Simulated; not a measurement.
The numbers below are computed, except where a source is named.
All-electron atom: the iron ion Fe3+ in [Ar] 3d4.5 4p0.5 (fractional occupations, a model configuration).

Code: a radial shooting solver on a logarithmic mesh with Libxc functionals. Model: Dirac Kohn-Sham, BLYP, spin-unpolarised, spherical densities, finite nucleus; open shells fill j = l - 1/2 first; Fermi nuclear charge, rms radius 3.7377 fm.

Energy parts (hartree):
total: -1270.26405
kinetic: 1288.11288
electron-nucleus: -3004.67146
Hartree: 500.98832
exchange-correlation: -54.69379

Orbitals (lengths in bohr, moments of r in powers of bohr; <r^-3> diverges for s and p1/2; r(max) is where P^2 peaks):
orbital  occ.  eigenvalue (hartree)  <r^-3>   <1/r>     <r^2>   r(max)
1s1/2       2             -258.8115       -   25.98  0.004595  0.03826
2s1/2       2             -31.72340       -   5.579   0.08411   0.2225
2p1/2       2             -27.57992       -   5.526   0.06708   0.1781
2p3/2       4             -27.12097   469.4   5.428   0.06871   0.1806
3s1/2       2              -4.97882       -   1.774    0.7378   0.6972
3p1/2       2              -3.76021       -   1.655    0.8141   0.7026
3p3/2       4              -3.70095   61.03   1.633    0.8308   0.7096
3d3/2       4              -1.74193   6.022   1.343     1.156   0.6838
3d5/2     0.5              -1.73506   5.923   1.337     1.164   0.6859
4p1/2     0.5              -0.95438       -  0.5214     7.211    2.244
4p3/2       0              -0.94736   7.284  0.5172     7.312    2.262

The highest occupied level is 4p1/2 at -25.970 eV. The electron density at the nucleus is 1.51e+04 e/bohr^3. Summed over all electrons, <r^2> = 15.82 bohr^2, which gives a Langevin (diamagnetic) susceptibility term of -12.5 x 10^-6 cm^3/mol. The density falls to 0.001 e/bohr^3 at r = 3.31 bohr.

The run behind this took 0.11 s of wall time on one thread (processor not recorded).
